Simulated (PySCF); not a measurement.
# Checking a proposed structure

A compound C₅H₉NSi₃ gives the data below (simulated from a calculation) and was assigned the structure `CC#C[Si]1(C#N)[SiH2]C[SiH2]1`.

$^{13}$C{$^{1}$H} NMR (computed): δ 125.5 (C), 119.8 (C), 81.7 (C), 8.1 (CH2), 6.3 (CH3).

$^{1}$H NMR (500 MHz, computed): δ 4.66 (m, 1H), 4.58 (m, 1H), 4.57 (m, 1H), 4.55 (m, 1H), 2.18 (s, 3H), 1.33 (m, 1H), 1.14 (m, 1H).

Calculated, not measured (PySCF): σ from GIAO-PBE0/pcSseg-1, GFN2-xTB geometry. One averaged value for each set of equivalent atoms, one computed conformer, non-relativistic Hamiltonian, isolated molecule.

Chemical shifts δ = σref − σ; $^{1}$H (σ = 31.72 ppm), $^{13}$C (σ = 186.93 ppm) against TMS, all at this level.

Q: Compare with the shifts computed for the proposed structure, pairing carbons in order of shift.

A: Structure with atom numbers: `[CH3:1][C:2]#[C:3][Si:4]1([C:5]#[N:6])[SiH2:7][CH2:8][SiH2:9]1` (H(Xn): hydrogen on atom n).

| atom | computed for proposal | given list | difference |
| --- | --- | --- | --- |
| C5 | 123.1 | 125.5 | -2.4 |
| C2 | 122.5 | 119.8 | +2.7 |
| C3 | 77.6 | 81.7 | -4.1 |
| C1 | 6.6 | 8.1 | -1.5 |
| C8 | -9.4 | 6.3 | -15.7 |

The rms difference is 7.5 ppm and the largest -15.7 ppm at C8 (sp3 CH2 bonded to 2 Si). The carbon types in order of shift don't match either: C, C, C, CH3, CH2 for the proposal against C, C, C, CH2, CH3 in the data. The proposal doesn't fit.

Q: Which isomer fits?

A: SMILES CC#C[Si@@]1(C#N)C[SiH2][SiH2]1.

- Carbon types of the structure: 3 × C, 1 × CH2, 1 × CH3, leaving 4 H on heteroatoms.
- δC 125.5: nitrile carbon; typical of a nitrile.
- δC 119.8, 81.7: alkyne carbon.
- δC 8.1: sp3 CH2 bonded to 2 Si; an electropositive neighbour leaves it electron-rich and shielded.
- δC 6.3: propargylic methyl carbon; saturated and bonded to C and H only.

The shifts were computed for this structure.

Shifts are as computed. Against solution values, carbons near 30 ppm lie about +3 ppm off and those near 130 ppm about +5 ppm. Of 1309 compounds with measured shifts, 239 miss one by over three times the rms of a fit or turn the order of signals round; such compounds aren't used in these exercises. No couplings were computed; multiplicities are counted from neighbouring protons, with m where these are inequivalent, close in shift, in a saturated or five-membered ring or joined by F or P, and br s for small geminal =CH2 splittings.

Of two timed runs behind this (PBE0/pcSseg-1 NMR shielding; inputs of 18 atoms), the shorter needed 56 s of wall time and the longer 83 s, on one thread of Arm Neoverse N1 or Arm Neoverse V2. The hosts were shared with other jobs.
